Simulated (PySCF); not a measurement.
**Field gradients at the hydrogen positions**

CH11FSi4.
SMILES with atom numbers: `[F:1][CH2:2][SiH2:3][SiH2:4][SiH2:5][SiH3:6]` (hydrogens: H7, H8 on C2; H9, H10 on Si3; H11, H12 on Si4; H13, H14 on Si5; H15, H16, H17 on Si6)

Structure used (GFN2-xTB), in Å, numbered top down from 1:
```xyz
17
CH11FSi4 angstrom
F      1.3184   -0.1868   -1.5329
C      2.1192   -1.0000   -0.7434
Si     1.1456   -1.5329    0.8262
Si     0.1126    0.3704    1.6525
Si    -0.9418    1.7130    0.0626
Si    -2.2904    0.5683   -1.4297
H      2.4225   -1.8364   -1.3755
H      3.0076   -0.4096   -0.5066
H      2.1640   -2.2274    1.6267
H      0.2210   -2.5807    0.3743
H      1.1079    1.1138    2.4474
H     -0.8507   -0.0825    2.6720
H     -1.7320    2.7342    0.7787
H      0.0783    2.5129   -0.6299
H     -2.9479    1.4338   -2.4119
H     -1.5706   -0.4594   -2.1784
H     -3.3707   -0.1186   -0.7092
```

Level: PBE0/pcSseg-1 (PySCF, non-relativistic); Q(2H) = 0.00286 b; rigid geometry, the same for H and D, with no vibrational averaging.

**Question.** Rank these positions by the coupling χzz of a deuteron there, largest first.
A. H15 (Si–H hydrogen)
B. H13 (Si–H hydrogen)
C. H7 (methylene hydrogen)

**Answer.** C (203 kHz), A (110 kHz), B (105 kHz).

**Question.** Tabulate Vzz, the asymmetry η and χzz = 234.96 MHz × Q × Vzz for every hydrogen position.

**Answer.** 
```tsv
atom	bonded to	bond length (Å)	Vzz (au)	η	χzz (kHz)
H7	C2	1.091	0.3014	0.10	203
H8	C2	1.093	0.2980	0.09	200
H9	Si3	1.470	0.1597	0.02	107
H10	Si3	1.469	0.1603	0.01	108
H11	Si4	1.475	0.1585	0.01	107
H12	Si4	1.474	0.1591	0.00	107
H13	Si5	1.476	0.1567	0.01	105
H14	Si5	1.470	0.1618	0.02	109
H15	Si6	1.465	0.1640	0.00	110
H16	Si6	1.461	0.1660	0.02	112
H17	Si6	1.469	0.1608	0.01	108
```

**Question.** Average by the element that carries the hydrogen.

**Answer.** on C: 201 kHz over 2 positions, mean bond length 1.092 Å; on Si: 108 kHz over 9 positions, mean bond length 1.470 Å.

**Question.** How does χzz go with the bond length over the 9 Si–H bonds?

**Answer.** A straight-line fit has a slope of -3.8 kHz for each 0.01 Å, with a correlation coefficient of -0.96, over lengths from 1.461 to 1.476 Å. The longer bonds have the smaller couplings here.

**Question.** Give the 2H NMR doublet splittings at H17 for a magnetic field along the z, y and x axes of the gradient: 3χ/2, 3χ(1 + η)/4, 3χ(1 − η)/4.

**Answer.** With |χ| = 108.0 kHz and η = 0.006: 162, 81 and 81 kHz, to first order and without motion.

Geometry: GFN2-xTB, one conformer, isolated molecule. GFN2-xTB frequencies show an imaginary mode (39i cm⁻¹), so this geometry is no minimum at that level. GFN2-xTB bond lengths can be off by several hundredths of an ångström, more for odd bonds, and the gradients follow them. The small basis limits the accuracy of the gradients.

Timing: the PBE0/pcSseg-1 NMR shielding run behind this (17 atoms in its input) took 52 s of wall time on one thread of Arm Neoverse N1, with a peak memory of 0.89 GiB. The host was shared with other jobs.
